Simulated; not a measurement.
Species: Th54+. Configuration: [Kr]. All-electron calculation, Dirac Kohn-Sham, PBEsol, spin-unpolarised, spherical densities, finite nucleus; Fermi nuclear charge, rms radius 5.7848 fm. Program: a radial shooting solver on a logarithmic mesh with Libxc functionals.

Normalised radial functions P(r) = r R(r) (large component), r in bohr:

```
   r/bohr * 3p3/2, o 4p3/2 (the largest magnitude, 2.77, reaches the edge; | marks zero, & curves that meet)
 0.002064                             &
 0.002327                             o*
 0.002624                             o*
 0.002935                             o*
 0.003309                             |&
 0.003731                             |&
 0.004207                             |&
 0.004743                             |o*
 0.005348                             |o*
 0.006029                             | o*
 0.006798                             | o*
 0.007665                             | o *
 0.008573                             |  o*
 0.009666                             |  o *
   0.0109                             |   o *
  0.01229                             |   o  *
  0.01385                             |    o   *
  0.01562                             |     o   *
  0.01761                             |      o   *
  0.01986                             |      o     *
  0.02239                             |       o     *
  0.02504                             |        o     *
  0.02824                             |        o      *
  0.03184                             |        o      *
   0.0359                             |        o      *
  0.04047                             |       o      *
  0.04563                             |      o      *
  0.05145                             |    o     *
  0.05801                             |  o   *
  0.06541                             o *
  0.07316                         o*  |
  0.08249                    * o      |
    0.093               *   o         |
   0.1049         *       o           |
   0.1182     *          o            |
   0.1333   *             o           |
   0.1503  *                 o        |
   0.1695   *                     o   |
   0.1911      *                      | o
   0.2137          *                  |       o
    0.241               *             |             o
   0.2717                   *         |                 o
   0.3063                       *     |                   o
   0.3454                         *   |                   o
   0.3894                           * |                o
   0.4391                            *|            o
    0.495                             *        o
   0.5582                             *     o
   0.6243                             *  o
   0.7039                             *o
   0.7936                             *o
   0.8948                             &
    1.009                             &
```

3p3/2: eigenvalue -6787.8 eV, 1 radial node at r = 0.0691 bohr, <r> = 0.158 bohr, 90 % of the charge inside 0.236 bohr. 4p3/2: eigenvalue -3344.7 eV, 2 radial nodes at r = 0.0644, 0.185 bohr, <r> = 0.320 bohr, 90 % of the charge inside 0.457 bohr.

Cost: the run behind this needed 0.08 s of wall time on one thread (processor not recorded).
